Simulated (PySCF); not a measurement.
Work out the structure from these simulated measurements.

Formula: C6H13OP.

| Quantity | Value |
| --- | --- |
| Polarisability | 94.0 au [CAM-B3LYP/def2-SVPD] |
| NMR, other nuclei | isotropic shieldings of nuclei other than C and H, by class: 207 (1 O), 295 (1 P) ppm [GIAO PBE/pcSseg-1] |
| UV, first state | lowest singlet excitation: 7.21 eV (172 nm, f = 0.017) [TDDFT CAM-B3LYP/def2-SVPD] |
| Valence photoelectron | vertical ionisation energy: 9.58 eV [ΔSCF CAM-B3LYP/def2-SVPD] |
| 13C NMR | chemical shifts (computed TMS as zero) by class: 46.0 (1 C), 30.5 (1 C), 28.4 (1 C), 27.1 (1 C), 26.7 (1 C), 14.7 (1 C) ppm [GIAO PBE/pcSseg-1] |
| Rotational structure | rotational constants A, B, C: 2.953, 1.265, 1.045 GHz [PBE0-D3(BJ)/def2-SVP] |

Gas-phase values; electronic properties from PySCF, density fitting. Levels stand in brackets. Geometry: PBE0-D3(BJ)/def2-SVP, one conformer, isolated molecule. NMR classes are plain means over equivalent atoms (diastereotopic ones count apart unless rotation or inversion swaps them), as if these changed places fast.

Question: Propose a structure and show how it fits.

Answer: Numbering: `[CH3:1][P@@H:2](=[O:3])[CH:4]1[CH2:5][CH2:6][CH2:7][CH2:8]1`. 6 carbons fall into 6 classes; from least to most shielded: ring sp3 carbon bound to phosphorus [C4] (46.0 ppm), ring CH2 carbon [C8] (30.5 ppm), ring CH2 carbon [C7] (28.4 ppm), ring CH2 carbon [C5] (27.1 ppm), ring CH2 carbon [C6] (26.7 ppm), chain sp3 carbon bound to phosphorus [C1] (14.7 ppm). The other shieldings belong to: 207 ppm, phosphoryl oxygen [O3]; 295 ppm, phosphoryl phosphorus [P2]. The first electron is taken from the HOMO, whose largest Löwdin shares are 0.56 on the phosphoryl oxygen, 0.14 on the phosphoryl phosphorus and 0.13 on an sp3 carbon bound to phosphorus. The optimised geometry has point group C1 and is an asymmetric top. Structure: `C[P@@H](=O)C1CCCC1`. Computed isomers that give other values at the same levels: `C[C@@H]1CCCC[P@H]1=O` (rotational constant A: 2.227 GHz; this holds for the one conformer computed); `C[C@H]1CC[P@H](=O)CC1` (13C chemical shifts (computed TMS as zero) by class: 36.8 (1 C), 35.0 (2 C), 33.3 (2 C), 24.7 (1 C) ppm); `CC(C)=PCCCO` (rotational constant A: 2.819 GHz; this holds for the one conformer computed). The assignments are read from this structure; whether some other isomer fits the data as well wasn't checked. The mirror image fits equally.

Wall time of the runs with 21 atoms in the input: PBE/pcSseg-1 NMR shielding (2 runs), 45 to 51 s each; PBE0-D3(BJ)/def2-SVP geometry optimisation (3 runs), 2.2 min each; TDDFT CAM-B3LYP/def2-SVPD, 5.8 min. They ran on one thread of various Arm Neoverse and Intel Xeon processors. The times give a sense of scale, and aren't a controlled comparison. The hosts were shared with other jobs, which can slow a run.
